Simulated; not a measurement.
Compare A (`C[Si]1(S)CO1`) with its isomer B (`O/C([SiH3])=C/S`).

Calculated with an electronic-structure code (gas phase, PBE0-D4/def2-TZVP geometries, no zero-point term in ΔE). CCSD(T)/CBS is the MP2 limit (def2-TZVPP, def2-QZVPP) plus CCSD(T) − MP2 in def2-TZVPP, frozen cores. DFT in def2-TZVPP. One conformer a species, not always the lowest.

**Question.** Which isomer does CCSD(T)/CBS put lower? Give the gap. (Estimate.)

**Answer.** The program gave: A, by 191.9 kJ/mol.

**Question.** Give E(B) − E(A) in kJ/mol with PBE0-D4, B2PLYP, CCSD(T)/def2-TZVPP, HF/def2-TZVPP, PBE-D4, r2SCAN-D4, CCSD/def2-TZVPP. (Estimate.)

**Answer.** Computed: PBE0-D4 191.8, B2PLYP 188.3, CCSD(T)/def2-TZVPP 187.9, HF/def2-TZVPP 173.9, PBE-D4 185.1, r2SCAN-D4 198.7, CCSD/def2-TZVPP 189.4. None reverses the order clearly.

Largest T1 diagnostic: 0.013.

In def2-TZVPP, CCSD(T) changes the Hartree–Fock value by +14.1 kJ/mol (the triples alone add −1.4 kJ/mol) and MP2 changes it by +26.6 kJ/mol. From PBE to PBE0 (25 % exact exchange), in def2-TZVPP and without D4, E(B) − E(A) moves by +6.5 kJ/mol.

Wall times of runs on species here (11 atoms): PBE-D4/def2-TZVPP single point (2 runs), 2.2 to 2.8 s each; PBE0-D4/def2-TZVP vibrational analysis, 2.8 min. They ran on 4 threads of Arm Neoverse V1 or Arm Neoverse V2. The hosts were shared, and the program was a development build.
